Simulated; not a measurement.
A set of 12 reactions (ligand exchange), with CCSD(T)/CBS values in kJ/mol:

```json
{"reaction": "`B/C=C\\O[SiH2][GaH2]` + CH₃SH → `C[S][GaH2]` + `B/C=C/O[SiH3]`", "ΔE": "-107.9"}
{"reaction": "`O[SiH]([SiH3])CCl` + `[CH3][Ga]([CH3])[OH]` → `[CH3][Ga]([CH3])[O][SiH3]` + `O[SiH2]CCl`", "ΔE": "-109.6"}
{"reaction": "`CB(Cl)Cl` + H–F → `FB(Cl)Cl` + CH₄", "ΔE": "-119.4"}
{"reaction": "`B[SiH2][SiH](C)N` + NH₃ → `C[SiH](N)[SiH2]N` + BH₃", "ΔE": "-44.3"}
{"reaction": "`F[SiH2]C[SiH2]F` + `C=C[SiH2]O` → `C=C[SiH2]O[SiH2]F` + `C[SiH2]F`", "ΔE": "-123.1"}
{"reaction": "`[CH3][AlH][CH2]Br` + NH₃ → `[NH2][AlH][CH2]Br` + CH₄", "ΔE": "-109.4"}
{"reaction": "`[CH3][SnH2][SiH3]` + `C=N` → `C=[N][SnH2][CH3]` + SiH₄", "ΔE": "30.1"}
{"reaction": "`[SiH3][Se][GeH3]` + `[NH2][GaH][SiH3]` → `[SiH3][NH][GaH][SiH3]` + `[GeH3][SeH]`", "ΔE": "13.8"}
{"reaction": "`[CH3][Al]([CH3])[O]BCl` + H–F → `[CH3][Al]([CH3])[F]` + `OBCl`", "ΔE": "-29.7"}
{"reaction": "`O[SiH](Br)O[SiH3]` + CH₃OH → `CO[SiH](O)O[SiH3]` + HBr", "ΔE": "-11.3"}
{"reaction": "`C[SiH](F)CCl` + `[OH][AlH2]` → `C[SiH](F)[O][AlH2]` + `CCl`", "ΔE": "-139.8"}
{"reaction": "`[F][SnH]([Cl])[Cl]` + CH₃OH → `C[O][SnH]([F])[Cl]` + HCl", "ΔE": "54.7"}
```

Program: an electronic-structure code. Geometries: PBE0-D4/def2-TZVP. ΔE: electronic, gas phase. CCSD(T)/CBS adds triple-zeta CCSD(T) − MP2 to the extrapolated MP2 energy (def2 sets, frozen cores). This one scheme is used for every species. Double bonds are as drawn, so ΔE can hold a change between cis and trans. DFT in def2-TZVPP. B3LYP here is the variant with VWN-RPA as its local correlation; programs differ in this. Elements past krypton have def2 core potentials. For Br, Ga, Ge, Se, Sn outer-core shells are correlated without core-valence functions, which leaves a few kJ/mol of doubt a bond. Scalar relativity is left out up to krypton. One conformer a species, not always the lowest. Close contacts that the SMILES don't draw, and that count in the energies: Br···Al 2.84 Å in `[NH2][AlH][CH2]Br`; Cl···Al 2.55 Å in `[CH3][Al]([CH3])[O]BCl`.

Q: Give the mean, mean absolute and largest difference (level minus CCSD(T)/CBS, kJ/mol) for: r2SCAN-D4, B3LYP-D4, ωB97X-V, ωB97M-V, B2PLYP, r2SCAN, B3LYP, HF/def2-TZVPP, MP2/def2-TZVPP, CCSD/def2-TZVPP, HF/def2-QZVPP, MP2/def2-QZVPP, SCS-MP2/def2-QZVPP, HF/CBS(def2). (Estimate.)

A: the program gave:
```json
{"level": "r2SCAN-D4", "mean": "0.4", "mean absolute": "4.3", "largest": "-13.2"}
{"level": "B3LYP-D4", "mean": "-2.6", "mean absolute": "4.2", "largest": "-12.2"}
{"level": "ωB97X-V", "mean": "-0.9", "mean absolute": "3.2", "largest": "-9.2"}
{"level": "ωB97M-V", "mean": "-0.8", "mean absolute": "3.2", "largest": "-9.3"}
{"level": "B2PLYP", "mean": "-5.3", "mean absolute": "5.7", "largest": "-14.8"}
{"level": "r2SCAN", "mean": "0.2", "mean absolute": "4.6", "largest": "-14.2"}
{"level": "B3LYP", "mean": "-4.4", "mean absolute": "6.4", "largest": "-23.5"}
{"level": "HF/def2-TZVPP", "mean": "-14.9", "mean absolute": "17.6", "largest": "-31.1"}
{"level": "MP2/def2-TZVPP", "mean": "-3.5", "mean absolute": "3.7", "largest": "-8.7"}
{"level": "CCSD/def2-TZVPP", "mean": "-3.8", "mean absolute": "4.4", "largest": "-7.8"}
{"level": "HF/def2-QZVPP", "mean": "-15.8", "mean absolute": "18.5", "largest": "-33.1"}
{"level": "MP2/def2-QZVPP", "mean": "-2.5", "mean absolute": "3.5", "largest": "-8.9"}
{"level": "SCS-MP2/def2-QZVPP", "mean": "-5.8", "mean absolute": "5.8", "largest": "-13.5"}
{"level": "HF/CBS(def2)", "mean": "-15.9", "mean absolute": "18.6", "largest": "-33.4"}
```

The largest T1 diagnostic in the set is 0.015, for `[NH2][GaH][SiH3]` (customary mark 0.02).

CCSD(T)/CBS is a level of theory with its own doubt, and the functionals carry their triple-zeta basis error, so these figures describe this set and don't rank the functionals.

Wall times of runs on species here (2 to 15 atoms): PBE0-D4/def2-TZVPP single point (44 runs), 0.15 to 5.5 s each on 2 to 4 threads, plus one NVIDIA H100 GPU for 6 of the runs; r2SCAN-D4/def2-TZVPP single point (44 runs), 0.5 to 10 s each on 2 to 4 threads, plus one NVIDIA H100 GPU for 6 of the runs; wB97X-V/def2-TZVPP single point (44 runs), 0.4 to 16 s each on 2 to 4 threads, plus one NVIDIA H100 GPU for 6 of the runs; MP2/def2-QZVPP single point (28 runs), 3.3 to 40 s each on 2 to 4 threads, plus one NVIDIA H100 GPU for 5 of the runs; PBE0-D4/def2-TZVP relaxation (44 runs), 0.65 s to 4.5 min each on 2 to 4 threads, plus one NVIDIA H100 GPU for 6 of the runs; PBE0-D4/def2-TZVP vibrational analysis (32 runs), 1.2 s to 4 min each on 2 to 4 threads, plus one NVIDIA H100 GPU for 3 of the runs. They ran on various AMD EPYC, Arm Neoverse and Intel Xeon processors (where recorded). Some hosts and some GPUs were shared, so the times are rough. The program was a development build.
